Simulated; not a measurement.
Reaction (formal hydrolysis of a B–O bond): `COB(F)F` + H₂O → `OB(F)F` + CH₃OH

Computed with an electronic-structure code on PBE0-D4/def2-TZVP structures; ΔE is electronic, products minus reactants. CCSD(T)/CBS adds triple-zeta CCSD(T) − MP2 to the extrapolated MP2 energy (def2 sets, frozen cores). This one scheme is used for every species. DFT in def2-TZVPP. B3LYP here is the variant with VWN-RPA as its local correlation; programs differ in this. One conformer a species, not always the lowest.

`COB(F)F`:

Z-matrix (Å, degrees):
```
C
O 1 1.417
H 1 1.091 2 111.8
H 1 1.091 2 108.6 3 120.8
H 1 1.091 2 108.6 3 -120.8
B 2 1.338 1 122.7 3 0.0
F 6 1.328 2 123.0 1 -0.0
F 6 1.321 2 119.2 1 180.0
```

H₂O:

```xyz
3

O    -0.165   -0.352   -0.019
H    -0.067    0.287   -0.729
H     0.232    0.065    0.748
```

`OB(F)F`:

Z-matrix (Å, degrees):
```
B
O 1 1.345
F 1 1.327 2 122.2
F 1 1.317 2 119.5 3 -180.0
H 2 0.960 1 113.5 3 -0.0
```

CH₃OH:

```xyz
6

C    -0.201   -0.008    0.294
O     0.429    0.559   -0.832
H    -0.750    0.794    0.790
H     0.518   -0.422    1.011
H    -0.917   -0.793    0.022
H     0.921   -0.129   -1.284
```

Task: Is it downhill or uphill in electronic energy at CCSD(T)/CBS, and by how much? (Best estimate.)

Result: Computed: Uphill: ΔE = +1.5 kcal/mol.

Task: What do these levels give: revPBE-D4, BLYP-D4, B97M-V, B3LYP-D4, ωB97X-V, B2PLYP, PBE-QIDH, PBE, BHLYP, RPA@PBE/def2-TZVPP, HF/def2-TZVPP, SCS-MP2/def2-TZVPP? (An estimate is asked.)

Result: The calculation gave: revPBE-D4 0.6, BLYP-D4 1.0, B97M-V 0.4, B3LYP-D4 0.9, ωB97X-V 0.7, B2PLYP 0.5, PBE-QIDH 0.5, PBE 0.0, BHLYP 0.3, RPA@PBE/def2-TZVPP 0.9, HF/def2-TZVPP -0.1, SCS-MP2/def2-TZVPP 0.8 kcal/mol.

Task: What do rigid-rotor, harmonic-oscillator terms from PBE0-D4/def2-TZVP frequencies (298.15 K, 1 bar) make of the CCSD(T)/CBS value? (Best estimate.)

Result: Computed: ΔZPE = +1.2 kcal/mol, ΔH = +1.9 kcal/mol, ΔS = 5 J/(mol·K), ΔG = +1.5 kcal/mol.

Largest T1 diagnostic among the species: 0.012.

The D4 term adds +0.8 kcal/mol with B3LYP and +0.4 kcal/mol with PBE0; it sums over pairs of atoms, weighted by their polarisabilities, and B3LYP, whose exchange is more repulsive, gets the larger term. In def2-TZVPP, CCSD(T) changes the Hartree–Fock value by +1.0 kcal/mol (the triples alone add +0.2 kcal/mol) and MP2 changes it by +1.1 kcal/mol.

Wall-clock times of runs on species here (3 to 8 atoms): revPBE-D4/def2-TZVPP single point (4 runs), 0.2 to 2 s each; PBE0-D4/def2-TZVPP single point (4 runs), 0.2 to 2.8 s each; B3LYP-D4/def2-TZVPP single point (4 runs), 0.25 to 3.4 s each; wB97X-V/def2-TZVPP single point (4 runs), 0.5 to 8 s each; PBE0-D4/def2-TZVP relaxation (4 runs), 0.8 to 45 s each; PBE0-D4/def2-TZVP vibrational analysis (4 runs), 0.8 s to 1.9 min each. They ran on 2 to 4 threads of Intel Xeon Platinum 8259CL (where recorded). Some hosts were shared, so the times are rough. The program was a development build.
